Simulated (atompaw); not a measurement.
## u(r) = r·R(r): atom against pseudo-atom (americium (Am))

Columns: radius, all-electron u(r) and pseudo u(r) of the 5d shell (level -111.16 eV) of americium in the configuration [Xe] 4f14 5d10 5f7 6s2 6p6 6d0 7s2 7p0; PBE, scalar-relativistic, PAW (atompaw) scheme, atompaw 4.2.0.5.

```csv
r (bohr),all-electron,pseudo
0.113,0.3728,0.0168
0.227,-0.6573,0.1243
0.340,-0.4504,0.3577
0.454,0.3492,0.6819
0.567,0.9710,0.9969
0.681,1.2557,1.2068
0.794,1.2767,1.2539
0.908,1.1526,1.1544
1.021,0.9729,0.9757
1.135,0.7855,0.7855
1.248,0.6176,0.6176
1.362,0.4751,0.4751
1.475,0.3612,0.3612
1.588,0.2717,0.2717
1.702,0.2023,0.2023
1.815,0.1501,0.1501
1.929,0.1105,0.1105
2.042,0.0813,0.0813
2.156,0.0595,0.0595
2.269,0.0435,0.0435
2.383,0.0317,0.0317
2.496,0.0231,0.0231
2.610,0.0168,0.0168
2.723,0.0122,0.0122
2.837,0.0089,0.0089
2.950,0.0064,0.0064
```

(1) How many radial nodes do the two functions have?

(2) At about which radius was the pseudo-wave matched?

(3) Is the pseudo-wave norm-conserving?

Results:

(1) The all-electron 5d function has n − l − 1 = 2; the pseudo-wave has 0, since the states of the same l below it are removed with the core.

(2) 1.15 bohr, where the columns begin to agree (steps of 0.11 bohr).

(3) No, it belongs to a PAW set: the norm inside the radius is not constrained, and the difference is carried by the augmentation charge.

Cost: the atompaw run behind this took 10 s of wall time on one thread (processor not recorded).
